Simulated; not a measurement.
Reactions of CH₄FInSe (`[CH3][In]([F])[SeH]`).

Computed with an electronic-structure code on PBE0-D4/def2-TZVP structures; ΔE is electronic, products minus reactants. CCSD(T)/CBS adds triple-zeta CCSD(T) − MP2 to the extrapolated MP2 energy (def2 sets, frozen cores). This one scheme is used for every species, atoms too. DFT in def2-TZVPP. B3LYP here is the variant with VWN-RPA as its local correlation; programs differ in this. No spin–orbit coupling; open shells (•) take unrestricted orbitals. Spin–orbit coupling would lower the free atoms: a little for C, F; clearly for Se; strongly for In. Elements past krypton have def2 core potentials. For I, In, Se outer-core shells are correlated without core-valence functions, so the limit isn't a true one: a few kJ/mol of doubt a bond, and 10 to 20 or more in all where bonds break to atoms. Scalar relativity is left out up to krypton. Each species was taken in one conformer, which may not be the lowest.

| reaction | CCSD/CBS(def2) (kJ/mol) | HF/CBS(def2) (kJ/mol) | B3LYP-D4 (kJ/mol) | CCSD(T)/CBS(def2) (kJ/mol) |
| --- | --- | --- | --- | --- |
| `[CH3][In]([F])[SeH]` + `CO[SiH2][SeH]` → `CO[SiH2][Se]C` + `[F][InH][SeH]` | 37 | 33 | 30 | 37 |
| `[CH3][In]([F])[SeH]` + HI → `[CH3][In]([F])[I]` + H₂Se | -36 | -45 | -33 | -35 |
| `[CH3][In]([F])[SeH]` + H–F → `[CH3][In]([F])[F]` + H₂Se | 56 | 42 | 47 | 57 |
| `[CH3][In]([F])[SeH]` → C• + F• + 4 H• + In• + Se• | 2491 | 1800 | 2487 | 2534 |
| `[CH3][In]([F])[SeH]` + H₂ → `[F][InH][SeH]` + CH₄ | -36 | -61 | -39 | -31 |
| `[CH3][In]([F])[SeH]` + H–F → `[F][In]([F])[SeH]` + CH₄ | -57 | -82 | -67 | -56 |
| `[CH3][In]([F])[SeH]` + `O[SiH3]` → `[CH3][In]([F])[O][SiH3]` + H₂Se | 65 | 65 | 68 | 64 |
| `[CH3][In]([F])[SeH]` + CH₃NH₂ → `C[NH][In]([CH3])[F]` + H₂Se | 105 | 117 | 107 | 103 |
| `[CH3][In]([F])[SeH]` → `[CH2]` (triplet) + `[F][InH][SeH]` | 459 | 313 | 460 | 472 |
| `[CH3][In]([F])[SeH]` + HCl → `[F][In]([Cl])[SeH]` + CH₄ | -120 | -145 | -124 | -118 |

Largest T1 diagnostic: 0.016, for `[CH3][In]([F])[F]`.

Wall times of runs on species here (2 to 13 atoms): PBE0-D4/def2-TZVPP single point (19 runs), 0.05 to 9.5 s each on 2 to 4 threads, plus one NVIDIA H100 GPU for one of the runs; PBE0-D4/def2-TZVP vibrational analysis (18 runs), 0.15 s to 3.1 min each on 2 to 4 threads, plus one NVIDIA H100 GPU for 2 of the runs. They ran on AMD EPYC 7R13 or Arm Neoverse V1 (where recorded). Some hosts and some GPUs were shared, and the program was a development build.
